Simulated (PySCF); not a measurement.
PySCF input file for Ga(Me)3(PH3) (C3H12GaP), SMILES P.[CH3][Ga]([CH3])[CH3] (of its parts, which are bonded in the computed structure), neutral, multiplicity 1, PBE0/pcSseg-1. Geometry: B3LYP-D3(BJ)/def2-SVP. The isomer is the one that the SMILES or the coordinates give; other isomers of the formula were not compared.

```python
import numpy as np
from pyscf import gto, scf, dft
from pyscf.prop.nmr import rks as nmr

mol = gto.M(
    atom='''
    Ga    0.00000000   -0.00000000    0.57606090
    C    -0.91211096    1.76690841    0.80688386
    H    -0.33392833    2.59673810    0.36872986
    H    -1.02245407    1.98109942    1.88427319
    H    -1.92360696    1.77617607    0.36906849
    C     1.98624305   -0.09354293    0.80688386
    H     2.22690946   -0.10507852    1.88427319
    H     2.50001708    0.77780445    0.36906849
    H     2.41580533   -1.00917864    0.36872986
    C    -1.07413209   -1.67336547    0.80688386
    H    -1.20445540   -1.87602091    1.88427319
    H    -0.57641012   -2.55398053    0.36906850
    H    -2.08187700   -1.58755948    0.36872986
    P     0.00000000   -0.00000000   -2.11734689
    H    -1.22922131    0.05033021   -2.82926953
    H     0.57102342   -1.08970198   -2.82926953
    H     0.65819789    1.03937178   -2.82926954
    ''',
    basis='pcSseg-1',
    charge=0,
    spin=0,
    max_memory=1600,
    verbose=3,
)
mf = dft.RKS(mol, xc='pbe0').density_fit(auxbasis='def2-universal-jkfit')
mf.grids.level = 3
mf.conv_tol = 1e-10
mf.max_cycle = 100
mf.kernel()
n = nmr.NMR(mf)
n.verbose = 2
n.max_cycle_cphf = 60
sigma = n.kernel()
print('atom   isotropic/ppm   span/ppm')
for i, s in enumerate(sigma):
    w = np.linalg.eigvalsh((s + s.T) / 2)
    print(f'{mol.atom_symbol(i):2s}{i + 1:3d} {w.mean():14.3f} {w[2] - w[0]:11.3f}')
```

It prints:

```
converged SCF energy = -2386.9733048471
atom   isotropic/ppm   span/ppm
Ga  1       1297.757      53.004
C   2        190.365       4.862
H   3         31.537      12.015
H   4         31.501      12.918
H   5         31.536      12.013
C   6        190.366       4.861
H   7         31.501      12.918
H   8         31.536      12.013
H   9         31.537      12.016
C  10        190.365       4.862
H  11         31.501      12.918
H  12         31.536      12.013
H  13         31.537      12.016
P  14        536.786       9.247
H  15         28.400      11.747
H  16         28.400      11.747
H  17         28.400      11.747
```

Self-consistency was reached.
